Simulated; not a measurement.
Two isomers of C3H8Ge: A = `C1[CH2][GeH2][CH2]1`, B = `C[CH](C)[GeH]`.

Calculated with an electronic-structure code (gas phase, PBE0-D4/def2-TZVP geometries, no zero-point term in ΔE). CCSD(T)/CBS is the MP2 limit (def2-TZVPP, def2-QZVPP) plus CCSD(T) − MP2 in def2-TZVPP, frozen cores. Functionals use def2-TZVPP. B3LYP here is the variant with VWN-RPA as its local correlation; programs differ in this. For Ge outer-core shells are correlated without core-valence functions, which leaves a few kJ/mol of doubt a bond. Scalar relativity is left out up to krypton.

**Question.** Which isomer does CCSD(T)/CBS put lower? Give the gap. (Best estimate.)

**Answer.** The program gave: A, by 11.1 kcal/mol.

**Question.** Give E(B) − E(A) in kcal/mol with CCSD(T)/def2-TZVPP, PBE0-D4, HF/def2-TZVPP, CCSD/def2-TZVPP, PBE-D4, B3LYP-D4, B3LYP. (Best estimate.)

**Answer.** The calculation gave: CCSD(T)/def2-TZVPP 12.9, PBE0-D4 12.1, HF/def2-TZVPP 7.4, CCSD/def2-TZVPP 12.1, PBE-D4 10.2, B3LYP-D4 6.3, B3LYP 6.9. None reverses the order clearly.

Largest T1 diagnostic: 0.011.

From PBE to PBE0 (25 % exact exchange), in def2-TZVPP and without D4, E(B) − E(A) moves by +1.9 kcal/mol. In def2-TZVPP, CCSD(T) changes the Hartree–Fock value by +5.5 kcal/mol (the triples alone add +0.8 kcal/mol) and MP2 changes it by +8.2 kcal/mol.

Wall-clock times of runs on species here (12 atoms): PBE-D4/def2-TZVPP single point (2 runs), 2.4 to 3.1 s each; B3LYP-D4/def2-TZVPP single point (2 runs), 4.1 to 6 s each; MP2/def2-QZVPP single point (2 runs), 27 to 32 s each; CCSD(T)/def2-TZVPP single point (2 runs), 2.5 to 3.6 min each. They ran on 4 threads of Arm Neoverse V1 or Arm Neoverse V2. The hosts were shared, and the program was a development build.
